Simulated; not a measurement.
CNS, SMILES `[C-]#[N+][S+]` (charge 1, multiplicity 3).

Cartesian coordinates (Å):
```xyz
3

C     -1.3301    -0.0005     0.0000
N     -0.1074     0.0000     0.0000
S      1.4375     0.0005     0.0000
```
Charge +1, spin multiplicity 3.

Frozen-core energies in cc-pVDZ from the program at a geometry from B3LYP-D3(BJ)/def2-TZVP; the HF reference has <S^2> = 2.05 and the T1 diagnostic is 0.025.

```csv
level,energy (Ha)
HF,-489.43896
MP2,-489.77952
CCSD,-489.81005
```

Estimate the energies of CCSD(T), CCSDT and CCSDT(Q), and give each level's difference from CCSDT(Q).


| level | energy (Ha) | difference from CCSDT(Q) (mHa) |
|---|---|---|
| MP2 | -489.77952 | 50.13 |
| CCSD | -489.81005 | 19.60 |
| CCSD(T) | -489.82683 | 2.82 |
| CCSDT | -489.82805 | 1.60 |
| CCSDT(Q) | -489.82965 | 0.00 |
